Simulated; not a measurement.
All-electron atom: Hs+ in [Rn] 5f14 6d7 (not the ground configuration).

Method: Dirac Kohn-Sham, PBE, spin-unpolarised, spherical densities, finite nucleus; open shells fill j = l - 1/2 first; Fermi nuclear charge, rms radius 5.97 fm (estimated from 0.836 A^(1/3) + 0.57 fm); computed with a radial shooting solver on a logarithmic mesh with Libxc functionals.

Energy parts (hartree):
| part | energy |
|---|---|
| total | -42860.8267 |
| kinetic | 58843.3169 |
| electron-nucleus | -116513.3382 |
| Hartree | 15461.8435 |
| exchange-correlation | -652.6489 |

Orbitals (lengths in bohr, moments of r in powers of bohr; r(max) is where P^2 peaks):
orbital  occ.  eigenvalue (hartree)    r(max)       <r^4>  small-component weight
1s1/2       2             -6375.237  0.005810   7.873e-08                1.88e-01
2s1/2       2             -1272.554   0.03715   9.692e-06                4.59e-02
2p1/2       2             -1237.688   0.02481   5.157e-06                4.64e-02
2p3/2       4             -913.1189   0.03611  0.00001385                3.59e-02
3s1/2       2             -337.3213    0.1064   0.0003470                1.61e-02
3p1/2       2             -320.4632   0.09709   0.0002824                1.61e-02
3p3/2       4             -242.6581    0.1191   0.0005761                1.30e-02
3d3/2       4             -216.2039   0.09031   0.0003495                1.29e-02
3d5/2       6             -202.3026   0.09580   0.0004208                1.22e-02
4s1/2       2             -94.24336    0.2356    0.006579                6.19e-03
4p1/2       2             -86.10501    0.2300    0.006393                6.11e-03
4p3/2       4             -64.27370    0.2706     0.01185                4.91e-03
4d3/2       4             -51.55579    0.2566     0.01140                4.69e-03
4d5/2       6             -47.89504    0.2673     0.01329                4.43e-03
4f5/2       6             -31.16661    0.2199     0.01128                4.08e-03
4f7/2       8             -30.10683    0.2244     0.01212                3.97e-03
5s1/2       2             -23.49121    0.4722     0.09905                2.28e-03
5p1/2       2             -19.94023    0.4779      0.1099                2.17e-03
5p3/2       4             -13.89282    0.5557      0.2049                1.69e-03
5d3/2       4              -8.71128    0.5785      0.2852                1.46e-03
5d5/2       6              -7.83822    0.6013      0.3375                1.36e-03
5f5/2       6              -1.86736    0.6644      0.9823                9.11e-04
5f7/2       8              -1.70261    0.6780       1.105                8.71e-04
6s1/2       2              -4.03344    0.9564       1.990                6.21e-04
6p1/2       2              -2.84275     1.014       2.851                5.28e-04
6p3/2       4              -1.73395     1.220       6.668                3.49e-04
6d3/2       4              -0.47742     1.550       36.53                1.66e-04
6d5/2       3              -0.40684     1.656       51.74                1.40e-04
7s1/2       0              -0.52287     2.336       101.9                8.56e-05
7p1/2       0              -0.31034     2.811       256.9                5.26e-05
7p3/2       0              -0.22358     3.586       615.0                3.28e-05

The highest occupied level is 6d5/2 at -11.071 eV. The configuration is held as typed, so some empty levels lie below it. The density falls to 0.001 e/bohr^3 at r = 4.20 bohr. Summed over all electrons, <r^2> = 68.56 bohr^2, which gives a Langevin (diamagnetic) susceptibility term of -54.3 x 10^-6 cm^3/mol.

Time and hardware: the calculation behind this took 0.25 s of wall time on one thread (processor not recorded).
